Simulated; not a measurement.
C$_{2}$H$_{9}$AsIn, doublet, at a GFN2-xTB geometry of the parent state (such geometries of metal compounds can be far from the true shape) (a state made from the parent by changing its charge; the spin is typed, not shown lowest) (all electrons, no relativity); HF/STO-3G.

The input:
Input:
```yaml
crystal:
  periodic: [false, false, false]
  atoms:
    - {symbol: In, position_ang: [0.01448052, 1.00741804, 0.39069057]}
    - {symbol: C, position_ang: [1.76554671, 1.72158091, -0.86427881]}
    - {symbol: H, position_ang: [2.60360748, 1.05978727, -0.64609188]}
    - {symbol: H, position_ang: [1.99109584, 2.75167896, -0.59060182]}
    - {symbol: H, position_ang: [1.46231798, 1.64559351, -1.90833732]}
    - {symbol: C, position_ang: [-1.72780111, 0.72335192, 1.81732863]}
    - {symbol: H, position_ang: [-2.59876180, 0.47184257, 1.21244938]}
    - {symbol: H, position_ang: [-1.88036049, 1.65199332, 2.36603465]}
    - {symbol: H, position_ang: [-1.46126832, -0.09428393, 2.48684828]}
    - {symbol: As, position_ang: [-0.02875578, -1.92117332, -0.74890485]}
    - {symbol: H, position_ang: [0.48887232, -3.07944496, 0.03121213]}
    - {symbol: H, position_ang: [0.67231523, -2.37743087, -1.98069063]}
    - {symbol: H, position_ang: [-1.26489629, -2.66409712, -1.11909996]}
basis:
  gaussian:
    orbitals: STO-3G
hamiltonian:
  xc: hf
magnetization: {spin_polarized: true, initial_magnetization: 1}
```

Output, abridged:

```
Functional definition: HF
806 factors; integrals over basis functions are off by at most 8.7e-5 eV
mean field evaluation 1: about -216929.5942 eV, gradient 1.0e1 eV
mean field evaluation 2: about -216929.7182 eV, gradient 1.0e1 eV
mean field evaluation 4: about -216930.7096 eV, gradient 1.1e0 eV
mean field evaluation 8: about -216930.7389 eV, gradient 1.4e-1 eV
mean field evaluation 16: about -216932.2801 eV, gradient 4.8e-2 eV
mean field -216932.28013974 eV, -7972.1142531547 hartree, gradient 1.8e-5 eV, S^2 0.808542; 0 other end points of the search recorded, 0 dependent functions left out
reference -216932.28013974 eV, -7972.1142531547 hartree; 52, 51 occupied and 12, 13 virtual orbitals, 806 factors
Total energy: -216932.28013974 eV, -7972.1142531547 hartree
```
